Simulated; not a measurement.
Stepwise reaction of `C=C[Si](F)(F)C=C` with hydrogen chloride, as a gas-phase model of exchange steps in deposition or etching. ΔE in kJ/mol; ΔG adds harmonic PBE0-D4 terms to CCSD(T)/CBS, at 1 bar.

Isolated molecules relaxed with PBE0-D4/def2-TZVP; ΔE leaves out vibrations. CBS: MP2 limit from def2 TZ/QZ plus the TZ coupled-cluster correction, frozen cores. This one scheme is used for every species. DFT in def2-TZVPP. B3LYP here is the variant with VWN-RPA as its local correlation; programs differ in this. One conformer a species, not always the lowest.

```json
{"step": "1", "reaction": "`C=C[Si](F)(F)C=C` + HCl → `C=C[Si](F)(F)Cl` + `C=C`", "PBE-D4": "-92.4", "B3LYP-D4": "-94.3", "ωB97M-V": "-96.3", "CCSD(T)/CBS": "-94.8", "ΔG(400 K)": "-92.6"}
{"step": "2", "reaction": "`C=C[Si](F)(F)Cl` + HCl → `F[Si](F)(Cl)Cl` + `C=C`", "PBE-D4": "-75.3", "B3LYP-D4": "-76.8", "ωB97M-V": "-79.8", "CCSD(T)/CBS": "-78.6", "ΔG(400 K)": "-71.7"}
```

(1) By hand: ΔE of the 2 steps together at CCSD(T)/CBS.

Answers

(1) (-94.8) + (-78.6) = -173.4 kJ/mol, or -86.7 kJ/mol a step.

In ΔE each step is higher than the one before. All are downhill at CCSD(T)/CBS. ΔG lies between -92.6 and -71.7 kJ/mol a step. PBE-D4 differs from CCSD(T)/CBS by 2.4 to 3.3 kJ/mol a step. Only this route is followed, and other bonds may react first. Isolated molecules leave out the surface, adducts and barriers. Largest T1 diagnostic: 0.012.

Wall times of runs on species here (2 to 13 atoms): PBE-D4/def2-TZVPP single point (5 runs), 0.25 to 3 s each on 2 to 4 threads; PBE0-D4/def2-TZVP vibrational analysis (5 runs), 1.5 s to 5.3 min each on 2 to 4 threads, plus one NVIDIA H100 GPU for one of the runs. They ran on AMD EPYC 7R13 or Arm Neoverse V2 (where recorded). Some hosts and some GPUs were shared with other jobs. The program was a development build.
